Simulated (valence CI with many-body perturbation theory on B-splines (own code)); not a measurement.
## E1 transitions of Ra56+

Method: valence CI with perturbative core correlation (CI+MBPT): four valence electrons over a frozen Dirac-Fock core [Ar] 3d10, radial functions for each j: 11 s, 11 p, 9 d, 7 f, 5 g, 2 h, 1 i, with the one-electron correlation potential Σ1, the two-electron term Σ2, the three-electron term Σ3, Breit, model QED; selected CI, second order for the rest (own B-spline code, finite nucleus).

The last digits are not significant, and no measured levels were compared; by estimate large intervals hold to a few tenths of a per cent, small ones and those within an open d or f shell to about a per cent.

Lines 201 to 250 of 257 in falling wavelength, among levels below 919.70 eV, chosen from the strongest by gf and those to the six lowest levels. Wavelengths and rates use the calculated energies. Electric multipoles are in the length gauge, E1 and E2 with the static RPA response of the core. Weak lines are less certain than strong ones. Lines between different terms over intervals too small for the method are left out, as are lines whose strength nearly cancels. The highest levels of a list are the least certain.

Levels are named by their leading jj configuration (3d3/2^4 stands for four electrons in 3d with j = 3/2), which in mixed levels can hold well under half, so a name can repeat and another be missing. Letters in brackets count levels of one name in rising energy.

```csv
λ vac (nm),Upper,Lower,A (s⁻¹),log gf,Branch %
2.692,(4s 4p1/2 4p3/2 4d3/2) J=3 [b],(4s 4p1/2^2 4p3/2) J=2,3.45e+12,0.42,89.1
2.690,(4s 4p1/2 4p3/2 4d5/2) J=2 [c],(4s^2 4p1/2 4d3/2) J=2,1.92e+09,-2.98,0.1
2.688,(4s 4p1/2 4p3/2 4d3/2) J=1 [d],(4s 4p1/2^2 4p3/2) J=1,5.03e+12,0.21,77.8
2.687,(4s 4p1/2 4p3/2 4d3/2) J=1 [b],(4s 4p1/2^2 4p3/2) J=2,2.82e+12,-0.04,74.1
2.681,(4s 4p1/2 4p3/2 4d3/2) J=2 [c],(4s 4p1/2^2 4p3/2) J=2,4.27e+12,0.36,93.3
2.681,(4s 4p1/2 4p3/2 4d5/2) J=3 [d],(4s^2 4p1/2 4d3/2) J=2,2.31e+09,-2.76,0.1
2.679,(4s^2 4p3/2 4d3/2) J=2,(4s^2 4p1/2 4p3/2) J=1,2.08e+12,0.05,41.1
2.670,(4s 4p1/2 4p3/2 4d3/2) J=1 [c],(4s 4p1/2^2 4p3/2) J=2,1.26e+12,-0.39,37.1
2.665,(4s 4p1/2 4p3/2 4d5/2) J=2 [d],(4s^2 4p1/2 4d3/2) J=2,6.40e+09,-2.47,0.2
2.665,(4s^2 4p3/2 4d3/2) J=1,(4s^2 4p1/2 4p3/2) J=1,3.74e+12,0.08,86.5
2.665,(4s^2 4p3/2 4d3/2) J=0,(4s^2 4p1/2 4p3/2) J=1,4.10e+12,-0.36,100.0
2.664,(4s 4p1/2 4p3/2 4d3/2) J=3 [c],(4s 4p1/2^2 4p3/2) J=2,5.13e+11,-0.42,16.1
2.662,(4s 4p1/2 4p3/2 4d3/2) J=0 [b],(4s 4p1/2^2 4p3/2) J=1,4.03e+12,-0.37,67.8
2.660,(4s 4p1/2 4p3/2 4d3/2) J=2 [d],(4s 4p1/2^2 4p3/2) J=1,3.42e+12,0.26,49.3
2.658,(4s^2 4p1/2 4d3/2) J=1,(4s^2 4p1/2^2) J=0,5.73e+12,0.26,99.6
2.612,(4s^2 4d3/2^2) J=2,(4s^2 4p1/2 4d3/2) J=2,3.81e+12,0.29,43.8
2.603,(4s 4p1/2 4p3/2 4d5/2) J=2 [a],(4s 4p1/2^2 4p3/2) J=1,5.40e+07,-4.56,0.0
2.584,(4s 4p1/2 4p3/2 4d3/2) J=1 [d],(4s 4p1/2^2 4p3/2) J=2,1.37e+10,-2.39,0.2
2.558,(4s 4p1/2 4p3/2 4d3/2) J=2 [d],(4s 4p1/2^2 4p3/2) J=2,1.10e+11,-1.27,1.6
2.532,(4s 4p1/2 4p3/2 4d5/2) J=1 [a],(4s 4p1/2^2 4p3/2) J=1,3.85e+11,-0.96,37.2
2.516,(4s 4p1/2 4p3/2 4d5/2) J=2 [b],(4s 4p1/2^2 4p3/2) J=1,1.05e+11,-1.30,10.1
2.505,(4s 4p1/2 4p3/2 4d5/2) J=2 [a],(4s 4p1/2^2 4p3/2) J=2,2.96e+10,-1.86,3.6
2.472,(4s^2 4p3/2 4d5/2) J=2,(4s^2 4p1/2 4p3/2) J=2,2.02e+09,-3.03,0.5
2.471,(4s 4p1/2 4p3/2 4d5/2) J=1 [b],(4s 4p1/2^2 4p3/2) J=1,4.04e+10,-1.96,2.8
2.469,(4s 4p1/2 4p3/2 4d5/2) J=3 [a],(4s 4p1/2^2 4p3/2) J=2,1.45e+11,-1.03,15.8
2.446,(4s^2 4p3/2 4d5/2) J=2,(4s^2 4p1/2 4p3/2) J=1,5.04e+09,-2.65,1.3
2.441,(4s 4p1/2 4p3/2 4d5/2) J=3 [b],(4s 4p1/2^2 4p3/2) J=2,1.19e+11,-1.13,9.5
2.439,(4s 4p1/2 4p3/2 4d5/2) J=1 [a],(4s 4p1/2^2 4p3/2) J=2,4.26e+09,-2.94,0.4
2.435,(4s 4p1/2 4p3/2 4d5/2) J=1 [c],(4s 4p1/2^2 4p3/2) J=1,3.10e+09,-3.08,0.2
2.431,(4s 4p1/2 4p3/2 4d5/2) J=0,(4s 4p1/2^2 4p3/2) J=1,4.28e+11,-1.42,28.5
2.427,(4s 4p1/2 4p3/2 4d5/2) J=2 [c],(4s 4p1/2^2 4p3/2) J=1,5.81e+07,-4.59,0.0
2.424,(4s 4p1/2 4p3/2 4d5/2) J=2 [b],(4s 4p1/2^2 4p3/2) J=2,6.35e+10,-1.55,6.1
2.407,(4s 4p1/2 4p3/2 4d5/2) J=2 [d],(4s 4p1/2^2 4p3/2) J=1,2.39e+10,-1.98,0.7
2.397,(4s 4p1/2 4p3/2 4d5/2) J=3 [c],(4s 4p1/2^2 4p3/2) J=2,3.83e+10,-1.64,1.4
2.397,(4s^2 4p3/2 4d5/2) J=3,(4s^2 4p1/2 4p3/2) J=2,2.03e+10,-1.91,1.4
2.383,(4s 4p1/2 4p3/2 4d5/2) J=1 [b],(4s 4p1/2^2 4p3/2) J=2,3.62e+10,-2.03,2.5
2.377,(4s^2 4p3/2 4d5/2) J=1,(4s^2 4p1/2 4p3/2) J=2,2.20e+10,-2.25,2.5
2.363,(4s^2 4d3/2^2) J=2,(4s 4p1/2^2 4p3/2) J=1,6.21e+09,-2.59,0.1
2.353,(4s^2 4p3/2 4d5/2) J=1,(4s^2 4p1/2 4p3/2) J=1,9.37e+09,-2.63,1.0
2.349,(4s 4p1/2 4p3/2 4d5/2) J=1 [c],(4s 4p1/2^2 4p3/2) J=2,1.43e+09,-3.45,0.1
2.342,(4s 4p1/2 4p3/2 4d5/2) J=2 [c],(4s 4p1/2^2 4p3/2) J=2,6.07e+09,-2.60,0.2
2.334,(4s 4p1/2 4p3/2 4d5/2) J=3 [d],(4s 4p1/2^2 4p3/2) J=2,3.13e+10,-1.75,1.1
2.323,(4s 4p1/2 4p3/2 4d5/2) J=2 [d],(4s 4p1/2^2 4p3/2) J=2,8.79e+10,-1.45,2.5
2.282,(4s^2 4d3/2^2) J=2,(4s 4p1/2^2 4p3/2) J=2,3.59e+08,-3.85,0.0
2.005,(4s 4p1/2^2 4f5/2) J=2,(4s^2 4p1/2 4p3/2) J=2,1.07e+09,-3.49,0.2
2.001,(4s 4p1/2^2 4f5/2) J=3,(4s^2 4p1/2 4p3/2) J=2,2.42e+08,-3.99,0.0
1.988,(4s 4p1/2^2 4f5/2) J=2,(4s^2 4p1/2 4p3/2) J=1,3.13e+08,-4.03,0.0
1.977,(4s 4p3/2^3) J=2,(4s^2 4p1/2 4p3/2) J=2,2.43e+09,-3.15,0.1
1.960,(4s 4p3/2^3) J=2,(4s^2 4p1/2 4p3/2) J=1,2.40e+09,-3.16,0.1
1.950,(4s 4p1/2 4p3/2^2) J=1 [a],(4s^2 4p1/2^2) J=0,4.62e+09,-3.10,0.2
```

The run behind this took 6.2 min (wall time) on one thread of Intel Xeon Platinum 8259CL (Skylake/Cascade Lake). The host was shared, so the time is rough.
